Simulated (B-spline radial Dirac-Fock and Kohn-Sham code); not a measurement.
Binding energies of Md¹²⁺

System: mendelevium as Md¹²⁺ in the configuration 1s2 2s2 2p6 3s2 3p6 3d10 4s2 4p6 4d10 4f14 5s2 5p6 5d10 5f7 6s2 6p2; nuclear rms radius 5.8921 fm (A = 258).

These are calculated numbers from a B-spline atomic structure program; the model is multi-electron Dirac-Fock with separately optimised hole states, Breit and Lamb-shift corrections added in first order. No correlation. Energies are counted from the vacuum level.

All terms are in eV, carry their sign (relaxation lowers the binding energy) and add up to the binding energy; ⟨r⟩ is the mean radius of the orbital in the initial state.

```tsv
subshell	−ε (Koopmans)	relaxation	Gaunt	retardation	QED	binding energy	⟨r⟩ (bohr)
1s	146894.8	-109.55	-741.20	72.26	-358.93	145757.3	0.012
2s	28847.6	-63.52	-95.25	7.73	-63.30	28633.3	0.049
2p1/2	27897.3	-70.18	-158.99	13.76	-8.19	27673.7	0.039
2p3/2	21733.4	-61.86	-95.05	23.94	-8.95	21591.5	0.050
3s	7750.9	-34.57	-19.80	1.70	-14.79	7683.5	0.127
3p1/2	7314.8	-36.47	-32.52	2.22	-2.37	7245.7	0.119
3p3/2	5847.6	-31.92	-18.91	5.02	-2.51	5799.3	0.139
3d3/2	5176.3	-36.01	-14.40	1.48	0.95	5128.3	0.120
3d5/2	4898.5	-34.59	-10.22	1.61	0.29	4855.6	0.126
4s	2288.1	-14.79	-4.89	0.43	-4.06	2264.8	0.274
4p1/2	2084.1	-15.10	-8.08	0.52	-0.55	2060.9	0.271
4p3/2	1679.1	-12.79	-4.24	1.27	-0.62	1662.7	0.309
4d3/2	1359.4	-13.27	-2.63	0.23	0.29	1344.0	0.303
4d5/2	1287.5	-12.63	-1.59	0.27	0.13	1273.7	0.313
4f5/2	866.2	-13.90	-0.21	-0.10	0.29	852.3	0.296
4f7/2	846.4	-13.55	0.27	-0.09	0.22	833.2	0.301
5s	711.0	-4.63	-1.24	0.11	-1.09	704.1	0.557
5p1/2	623.3	-4.47	-1.98	0.12	-0.12	616.9	0.574
5p3/2	516.7	-3.43	-0.96	0.32	-0.14	512.4	0.648
5d3/2	384.7	-2.97	-0.45	0.04	0.09	381.4	0.697
5d5/2	368.2	-2.71	-0.22	0.05	0.05	365.4	0.721
5f	218.8	-1.74	0.12	-0.02	0.06	217.2	0.870
6s	260.7	-0.69	-0.33	0.03	-0.30	259.4	1.108
6p	213.0	-0.43	-0.34	0.07	-0.03	212.3	1.312
```

For the deepest level, K (1s), the Breit terms make up -0.459 % of the binding energy, QED -0.246 % and orbital relaxation -0.075 %.

Going to the tabulated ground configuration of the next ion removes an electron from O6,7 (5f), computed at 217.2 eV. NIST lists 240 ± 12 eV as the ionisation energy of this species (theoretical), +22.82 eV from the computed value. Where a p, d or f shell is open in either ion the computed value averages over both j values and all terms, while the table refers to the lowest levels; that difference holds spin-orbit splitting (largest in heavy or highly charged ions), term energies where several electrons share open shells, and correlation, and it can reach 10 % or more.
